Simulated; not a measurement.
Species: Se3+. Configuration: [Ar] 3d10 4s2 4p(up 0.875, down 0.125) (fractional occupations, a model configuration). All-electron calculation, non-relativistic Kohn-Sham, LDA (Slater exchange, Perdew-Wang correlation), spin-polarised, spherical densities, point nucleus. Program: a radial shooting solver on a logarithmic mesh with Libxc functionals.

Normalised radial functions P(r) = r R(r), r in bohr:

```
   r/bohr * 3d up (the largest magnitude, 1.26, reaches the edge; | marks zero)
 0.002865 *
 0.003731 *
 0.004858 *
 0.006326 *
 0.008237 *
  0.01073 *
  0.01397 *
  0.01819 *
  0.02368 *
  0.03083 |*
  0.04015 |*
   0.0527 | *
  0.06862 |   *
  0.08936 |      *
   0.1164 |            *
   0.1515 |                    *
   0.1973 |                              *
   0.2569 |                                         *
   0.3345 |                                                  *
   0.4356 |                                                      *
   0.5672 |                                                   *
   0.7385 |                                          *
   0.9616 |                              *
    1.262 |                 *
    1.644 |       *
     2.14 |  *
    2.787 |*
    3.629 *
    4.725 *
    6.153 *
```

3d up: eigenvalue -91.044 eV, 0 radial nodes, <r> = 0.625 bohr, 90 % of the charge inside 1.04 bohr.

The run behind this took 0.11 s of wall time on one thread (processor not recorded).
